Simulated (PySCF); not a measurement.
Compound: C₂H₂F₄NSi (doublet state).
Numbering: `[F:1][SiH:2]/[N:3]=[CH:4]\[C:5]([F:6])([F:7])[F:8]` (hydrogens: H9 on Si2; H10 on C4)

Cartesian coordinates in Å at the GFN2-xTB level; atoms count from 1:
```xyz
10
C2H2F4NSi angstrom
F      2.9623   -1.4456   -0.6642
Si     1.8327   -0.3862   -0.2814
N      0.3614   -1.1012   -0.3311
C     -0.8777   -0.7117   -0.1094
C     -1.2061    0.6743    0.2931
F     -2.5095    0.8826    0.4734
F     -0.5840    1.0467    1.4467
F     -0.7798    1.5990   -0.6126
H      2.4930    0.8617   -0.0160
H     -1.6834   -1.4151   -0.2210
```

The hyperfine couplings belong to this conformer and change with its torsions.

The calculation used PySCF 2.14.0, UKS B3LYP, pcH-1 on C F H N Si, non-relativistic, mean-field spin-orbit, GIAO. Isolated species at its GFN2-xTB geometry (one conformer only). A GFN2-xTB geometry isn't a minimum of the functional, and hyperfine couplings can be far from their values at a DFT geometry. No stability test was run, so a lower SCF solution isn't excluded.

(1) Where do the isotropic ENDOR lines of C4, N3, F1, F6/F7/F8, H10, H9 and Si2 fall at 1210.6 mT, to first order?

(2) Which pairs are centred on the nuclear Larmor frequency, and which on half the coupling?

(3) At what field would the lower line of H10 fall to zero frequency?

Results:

(1) For S = 1/2 in fast tumbling each set of equivalent nuclei gives two lines, ν± = |νn ± a/2| to first order, with νn = g_N μN B/h and μN/h = 7.62259 MHz/T.

```
  nuclei  isotope      g_N  νn (MHz)  a_iso (MHz)  lower line (MHz)  upper line (MHz)
      C4      13C   1.4048     12.96        53.96             14.01             39.94
      N3      14N   0.4038      3.73        -8.91              0.73              8.18
      F1      19F   5.2577     48.52        63.29             16.88             80.16
F6/F7/F8      19F   5.2577     48.52        34.67             31.18             65.86
     H10       1H   5.5857     51.54       -45.57             28.76             74.33
      H9       1H   5.5857     51.54       -36.89             33.10             69.99
     Si2     29Si  -1.1106     10.25      -104.91             42.21             62.70
```

The rows for 13C and 29Si, of low natural abundance, apply to labelled samples.

(2) Centred on νn, since |a| < 2νn: F1, F6/F7/F8, H10 and H9. Centred on |a|/2 and split by 2νn: C4, N3 and Si2.

(3) Where νn = |a|/2, that is B = 22.79 MHz/(5.5857 × 7.62259 MHz/T) = 535 mT, as far as first order holds there.

Means are taken over nuclei equivalent by connectivity, which assumes that they swap fast. The three 19F nuclei of mean +34.7 MHz run from -2.5 to 53.4 MHz in the frozen geometry.

The largest Mulliken spin populations are on C4 (+0.59), Si2 (+0.53) and N3 (-0.10). The angles at C4 add up to 360.0°, so it is planar; its axial dipolar tensor and the negative coupling of its proton fit spin in a p orbital normal to that plane.

Cost: the PySCF run behind this (10 atoms in its input) took 67 s (wall time) on one thread of Arm Neoverse V1, with a peak memory of 0.79 GiB. The host was shared with other jobs.
